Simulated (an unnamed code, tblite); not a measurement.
Forces on Zn(CCH)2 (C4H2Zn) at its r2SCAN-D4/def2-SVP geometry. Total charge 0; singlet.

The xTB rows come from tblite. LC-ωPBE has ω = 0.4 bohr⁻¹.

GFN1-xTB (tblite), largest force 3.00 eV/Å:

```xyz
7
positions Å, forces eV/Å
Zn    0.007    0.001    0.001    0.005    0.001    0.001
C    -0.201   -0.771    1.680   -0.343   -1.247    2.708
C    -0.342   -1.280    2.785    0.132    0.472   -1.025
H    -0.466   -1.727    3.756    0.058    0.211   -0.457
C     0.210    0.773   -1.678    0.323    1.240   -2.713
C     0.340    1.279   -2.785   -0.126   -0.464    1.029
H     0.452    1.725   -3.759   -0.049   -0.212    0.458
```

GFN2-xTB (tblite), largest force 2.90 eV/Å:

```
Zn 0.004 0.000 0.001
C -0.333 -1.203 2.613
C 0.157 0.561 -1.218
H 0.092 0.332 -0.721
C 0.309 1.196 -2.619
C -0.149 -0.553 1.223
H -0.079 -0.333 0.722
```

LC-ωPBE/def2-TZVP (unnamed code), largest force 2.27 eV/Å:

```
Zn 0.001 0.001 0.000
C -0.265 -0.945 2.051
C 0.226 0.801 -1.739
H 0.039 0.145 -0.313
C 0.240 0.935 -2.058
C -0.208 -0.790 1.747
H -0.033 -0.147 0.313
```

Wall-clock, with 7 atoms in the input: LC-wPBE/def2-TZVP single point in the unnamed code, 2.8 s on 4 threads, on Arm Neoverse V2. The hosts were shared, and the unnamed code was a development build.
